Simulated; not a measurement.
The numbers below are computed, except where a source is named.
Neutral rubidium, 37 electrons, occupied as [Ar] 3d10 4s2 4p5.5 5s1 5p0.5 (fractional occupations, a model configuration). Level of theory: scalar-relativistic Kohn-Sham, OLYP, spin-unpolarised, spherical densities, finite nucleus; Fermi nuclear charge, rms radius 4.2036 fm (a radial shooting solver on a logarithmic mesh with Libxc functionals).

Unscreened Slater integrals over Kohn-Sham orbitals (eV).

integral,value
"F0(5p,5p)",3.5315
"F2(5p,5p)",1.8327
"F0(5p,5s)",4.0926
"G1(5p,5s)",2.3629
"F0(5p,4p)",4.6513
"F2(5p,4p)",0.69959
"G0(5p,4p)",0.13339
"G2(5p,4p)",0.16389
"F0(5p,4s)",4.6855
"G1(5p,4s)",0.19884
"F0(5s,5s)",5.1051
"F0(5s,4p)",6.5094
"G1(5s,4p)",0.40884
"F0(5s,4s)",6.5865
"G0(5s,4s)",0.23145
"F0(4p,4p)",14.636
"F2(4p,4p)",7.6723
"F0(4p,4s)",15.683
"G1(4p,4s)",10.487
"F0(4s,4s)",17.019

Derived for the open shells (J is the average intra-shell exchange parameter used in DFT+U). 4p: J = F2/5 = 1.534 eV. 5p: J = F2/5 = 0.3665 eV.

The calculation behind this took 0.14 s of wall time on one thread (processor not recorded).
